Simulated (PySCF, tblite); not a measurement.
Compound: C₄H₅ClF₂O.
Bonds: F1–C2, C2–F3, C2–Cl4, C2–C5, C5–C6, C6–O7, O7–C8, C5–C8. Hydrogens: H9 on C5; H10, H11 on C6; H12, H13 on C8.

Jobs on this species (13 atoms, 72 electrons) with PySCF (density fitting) and tblite. Hardware of each: one thread, Arm Neoverse N1 (aarch64) (shared host). Times come from a shared host and carry two figures at best.

Task: Rank these jobs by wall time, shortest first.
A. PBE0/pcSseg-1; shieldings, ring-centre shieldings, charges and field gradients; 168 basis functions
C. B3LYP/def2-SVPD; 8 singlets by full TDDFT, 3 Tamm–Dancoff triplets, polarisability; 216 basis functions

Result: A (40 s), C (74 s).

All jobs:

```tsv
level and settings	work	basis functions	SCF cycles	wall time
GFN2-xTB	Hessian by finite differences	–	–	–
GFN2-xTB	L-BFGS relaxation	–	–	–
PBE0/pcSseg-1	shieldings, ring-centre shieldings, charges and field gradients	168	13	40 s
B3LYP/def2-SVPD	8 singlets by full TDDFT, 3 Tamm–Dancoff triplets, polarisability	216	14	74 s
```
